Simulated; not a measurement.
```yaml
crystal:
  periodic: [false, false, false]
  atoms:
    - {symbol: W, position_ang: [-1.777361, 0.116184, -1.244656]}
    - {symbol: N, position_ang: [-1.743801, -0.048956, 0.368095]}
    - {symbol: C, position_ang: [-1.397359, -0.109254, 1.880063]}
    - {symbol: C, position_ang: [-0.112049, 0.972789, 2.087551]}
    - {symbol: C, position_ang: [-0.937251, -1.445010, 2.273917]}
    - {symbol: C, position_ang: [-2.512182, 0.503300, 2.684235]}
    - {symbol: H, position_ang: [-0.375473, 1.940254, 1.821922]}
    - {symbol: H, position_ang: [0.202728, 0.934806, 3.165980]}
    - {symbol: H, position_ang: [0.781441, 0.454675, 1.491281]}
    - {symbol: H, position_ang: [-0.821736, -1.387868, 3.355298]}
    - {symbol: H, position_ang: [-2.014378, -2.106364, 2.132775]}
    - {symbol: H, position_ang: [-0.305679, -1.840230, 1.542042]}
    - {symbol: H, position_ang: [-2.804121, 1.592692, 2.385995]}
    - {symbol: H, position_ang: [-3.257607, -0.073659, 2.608868]}
    - {symbol: H, position_ang: [-2.162760, 0.332716, 3.725748]}
    - {symbol: N, position_ang: [-0.170031, 0.026285, -1.639967]}
    - {symbol: C, position_ang: [1.321927, 0.106013, -1.826248]}
    - {symbol: C, position_ang: [1.875463, -1.248621, -1.027014]}
    - {symbol: C, position_ang: [1.950732, 1.483139, -1.347971]}
    - {symbol: C, position_ang: [1.719213, -0.347062, -3.503697]}
    - {symbol: H, position_ang: [1.325460, -2.057647, -1.384697]}
    - {symbol: H, position_ang: [2.945313, -1.282402, -1.034250]}
    - {symbol: H, position_ang: [1.498141, -0.773022, 0.184801]}
    - {symbol: H, position_ang: [2.949092, 1.350719, -1.472165]}
    - {symbol: H, position_ang: [1.579263, 2.135421, -1.935363]}
    - {symbol: H, position_ang: [1.809963, 1.682101, -0.277854]}
    - {symbol: H, position_ang: [1.405377, -1.221863, -3.672166]}
    - {symbol: H, position_ang: [1.414701, 0.584436, -4.130642]}
    - {symbol: H, position_ang: [2.853849, -0.334632, -3.538427]}
    - {symbol: F, position_ang: [-2.502974, 1.884055, -1.768783]}
    - {symbol: F, position_ang: [-2.628671, -1.563448, -1.798519]}
basis:
  gaussian: {orbitals: def2-SVP}
magnetization: {spin_polarized: true, initial_magnetization: 2}
hamiltonian: {xc: {name: HF}, dispersion: d4}
accuracy: high
scf: {omitted_lower_state_checks: [starts]}
```

```sh
$ dft run in.yaml --threads 4 --pin off --events-out ev --progress --plain --max-ram 6963MiB
```

Output, abridged:

```
Functional definition: HF
7380 factors; integrals over basis functions are off by at most 7.1e-8 eV
mean field evaluation 1: about -18675.8412 eV, gradient 4.9e1 eV
mean field evaluation 2: about -18676.3445 eV, gradient 4.9e1 eV
mean field evaluation 4: about -18688.5650 eV, gradient 9.7e0 eV
mean field evaluation 8: about -18690.1733 eV, gradient 1.1e0 eV
mean field evaluation 16: about -18690.3614 eV, gradient 2.1e-1 eV
mean field -18690.36829264 eV, -686.8583659677 hartree, gradient 4.4e-8 eV, S^2 2.096330; 0 other end points of the search recorded, 0 dependent functions left out
reference -18690.36829264 eV, -686.8583659677 hartree; 57, 55 occupied and 233, 235 virtual orbitals, 7380 factors
Total energy: -18693.36376191 eV, -686.9684474333 hartree
Checks for a lower state left out: starts
```

Run time 98 s (4 threads of Arm Neoverse V1 on a shared host), peak host memory 4.5 GiB.

In the def2 sets W takes a core potential; there is no spin–orbit coupling.
